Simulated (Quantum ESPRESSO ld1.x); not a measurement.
The numbers below are computed, except where a source is named.
Species: Np73+. Configuration: [Ar] 3d2 (the NIST ground configuration).

Level of theory: Dirac Kohn-Sham, LDA (Slater exchange, Perdew-Zunger correlation), spin-unpolarised, spherical densities, point nucleus; open shells are shared between the two j in proportion to 2j + 1 (ld1.x of Quantum ESPRESSO 7.5).

Energy parts (eV):
total: -615379
kinetic: 792512
electron-nucleus: -1464409
Hartree: 63236
exchange-correlation: -6719

Orbitals (lengths in bohr, moments of r in powers of bohr; <r^-3> diverges for s and p1/2; r(90%) holds 90 % of the orbital's charge):
\begin{tabular}{lrrrrrr}
orbital & occ. & eigenvalue (eV) & r(90%) & <1/r> & <r^-3> & <r^4> \\ \hline
1s1/2 & 2 & -124952 & 0.0249 & 125.5 & - & 1.845e-07 \\
2s1/2 & 2 & -28226.1 & 0.0873 & 31.98 & - & 0.00002412 \\
2p1/2 & 2 & -27490.9 & 0.0756 & 31.81 & - & 0.00001372 \\
2p3/2 & 4 & -23399.9 & 0.0889 & 23.24 & 37320 & 0.00002598 \\
3s1/2 & 2 & -10916.3 & 0.202 & 12.30 & - & 0.0007104 \\
3p1/2 & 2 & -10630.5 & 0.194 & 12.18 & - & 0.0005841 \\
3p3/2 & 4 & -9559.84 & 0.215 & 9.850 & 10680 & 0.0008909 \\
3d3/2 & 0.8 & -9182.88 & 0.189 & 9.709 & 1942 & 0.0005161 \\
3d5/2 & 1.2 & -8954.14 & 0.194 & 9.245 & 1489 & 0.0005822 \\
\end{tabular}

The highest occupied level is 3d5/2 at -8954.1 eV. Summed over all electrons, <r^2> = 0.2430 bohr^2, which gives a Langevin (diamagnetic) susceptibility term of -0.192 x 10^-6 cm^3/mol. The density falls to 0.001 e/bohr^3 at r = 0.47 bohr. For comparison, the ionisation energy in NIST's Atomic Spectra Database is 9270 eV (theoretical). In exact Kohn-Sham theory the highest level is minus the ionisation energy; the functional's error, spin-orbit coupling or QED terms that a run lacks, the filling of open shells and the uncertainty of a tabulated value can all part the two.

Beside tabulated values, note that spin-unpolarised runs miss the spin-polarisation part of the exchange energy of open shells.

Time and hardware: the calculation behind this took 1.1 s (wall time) on one thread (processor not recorded).
